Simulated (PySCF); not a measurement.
Zero-point energy (kcal/mol) of eight silicon and germanium compounds: PBE-D3(BJ) beside PBE0-D3(BJ), computed with PySCF for isolated molecules in the bases named; differences from unrounded values. The eight are the first of their class met in an unordered collection, after screening for sound electronic states; none was chosen by its value. Each level has its own optimised geometry.

```csv
molecule,basis,PBE0-D3(BJ),PBE-D3(BJ),difference
"Ge(H)2(OEt)(NH2) (C2H9GeNO), SMILES CC[O][GeH2][NH2]",def2-SVP,70.40,67.98,-2.41
"C₂H₈N₂OSi, SMILES N[Si@@H](/N=C\C)O",def2-SVP,67.83,65.79,-2.04
"Si(H)(F)(vinyl)2 (C4H7FSi), SMILES C=C[SiH](F)C=C",def2-SVP,61.00,58.95,-2.05
"Si(H)(Cl)(OH)(OEt) (C₂H₇ClO₂Si), SMILES O[SiH](OCC)Cl",def2-SVP,60.53,58.44,-2.09
"C3H4Cl2Ge, SMILES ClC1=[CH][Ge@H]([Cl])[CH2]1",def2-SVP,37.35,35.90,-1.45
"Ge(H)(Cl)2(vinyl) (C2H4Cl2Ge), SMILES C=[CH][GeH]([Cl])[Cl]",def2-SVP,33.55,32.33,-1.22
"C3H5FOSi, SMILES C#C[Si@H](O)CF",def2-SVP,45.50,43.80,-1.70
"C3H8FNSi, SMILES CC/N=C/[SiH2]F",def2-SVP,67.39,65.00,-2.38
```

PBE-D3(BJ) lies below PBE0-D3(BJ) in 8 and above it in 0 of the eight; the mean signed difference is -1.92 and the largest -2.41 kcal/mol.
